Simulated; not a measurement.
C$_{3}$H$_{8}$Si, charge +2, singlet, geometry from GFN2-xTB of the parent state (a state made from the parent by changing its charge); R2SCAN/pcseg-1 run with an electronic-structure code.

The input:
Input:
```yaml
crystal:
  periodic: [false, false, false]
  atoms:
    - {symbol: C, position_ang: [1.05833802, 0.47727651, 0.97110393]}
    - {symbol: C, position_ang: [0.96501957, -0.69868733, 0.01191923]}
    - {symbol: Si, position_ang: [-0.84211903, -0.37976868, -0.77270691]}
    - {symbol: C, position_ang: [-0.31879072, 0.99011582, 0.58104385]}
    - {symbol: H, position_ang: [1.86318259, 1.16764572, 0.73806192]}
    - {symbol: H, position_ang: [1.13584709, 0.18482051, 2.01377110]}
    - {symbol: H, position_ang: [1.68976193, -0.65965217, -0.79669617]}
    - {symbol: H, position_ang: [0.94572194, -1.66504962, 0.50831183]}
    - {symbol: H, position_ang: [-1.87958013, -1.31092150, -0.34989867]}
    - {symbol: H, position_ang: [-0.85038746, 0.07979365, -2.15504985]}
    - {symbol: H, position_ang: [-0.29912040, 1.95664619, 0.08499323]}
    - {symbol: H, position_ang: [-1.04316039, 0.95124873, 1.39000123]}
basis:
  gaussian:
    orbitals: pcseg-1.json
hamiltonian:
  xc: r2scan
total_charge: 2
```
The basis file holds pcseg-1 in the JSON format of the Basis Set Exchange.

What the program printed (banner, timings and long lists left out):

```
Functional definition: r2SCAN
1139 factors; their error is unknown
mean field evaluation 1: about -11035.1623 eV, gradient 1.2e2 eV
mean field evaluation 2: about -10657.8797 eV, gradient 2.8e2 eV
mean field evaluation 4: about -11061.1996 eV, gradient 7.9e1 eV
mean field evaluation 8: about -11089.5458 eV, gradient 2.1e-1 eV
mean field evaluation 16: about -11089.4616 eV, gradient 5.9e-3 eV
mean field evaluation 32: about -11084.0242 eV, gradient 2.3e1 eV
mean field -11089.46160406 eV, -407.5301972422 hartree, gradient 4.9e-5 eV, S^2 0.000000; 6 other end points of the search recorded, 0 dependent functions left out
reference -11089.46161605 eV, -407.5301976829 hartree; 19, 19 occupied and 81, 81 virtual orbitals, 1139 factors
Total energy: -11089.46161605 eV, -407.5301976829 hartree
```
